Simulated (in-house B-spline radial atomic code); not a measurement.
# Ionising U6+ with different functionals

Computed with a radial B-spline atomic code at the basis-set limit: four-component Dirac-Coulomb Hamiltonian, Fermi nucleus of rms radius 5.8571 fm, spin-restricted, spherical fractional occupations for the functionals, and exact exchange of hybrids averaged over the configuration. The ionisation energy is the difference of two self-consistent energies, [Xe] 4f14 5d10 6s2 6p6 → [Xe] 4f14 5d10 6s2 6p5, without Breit or QED terms; ε is the level of the shell that loses the electron (mean over j). The electron is taken from both j subshells in proportion to 2j + 1, so the result is a j average, not the step between ground levels.

```
   method                    rung  ΔSCF (eV)  -ε(6p) (eV)
BHandHLYP           global hybrid          ?            ?
    B3LYP           global hybrid      93.58        88.26
    HSE06  range-separated hybrid          ?            ?
    wB97X  range-separated hybrid      93.30        91.02
```

(1) What does BHandHLYP give?

(2) What does HSE06 give?

(3) Among the functionals, which spreads more, the ΔSCF values or the orbital energies?

(4) How do they compare with the NIST value?

Answers

(1) ΔSCF 93.47 eV, and -ε(6p) = 90.32 eV.

(2) ΔSCF 93.54 eV, and -ε(6p) = 88.18 eV.

(3) The orbital energies: ΔSCF values span about 0.28 eV and the orbital energies 2.84 eV; here energy differences depend much less on the functional than eigenvalues do.

(4) NIST lists 89 eV ± 2 (tabulated theory, ground level to ground level). Errors run from +4.30 to +4.58 eV. The correlated functionals all miss on the same side by more than they spread, so the cause is common to them (Breit-QED terms, spin polarisation, the choice among j levels, multiplet and fine-structure energies, or a listed next ion that isn't the cheapest removal here) and closeness doesn't rank the functionals.

Cost: 4 timed runs behind this took 2.3 to 10 s of wall time each, on one thread (processor not recorded).
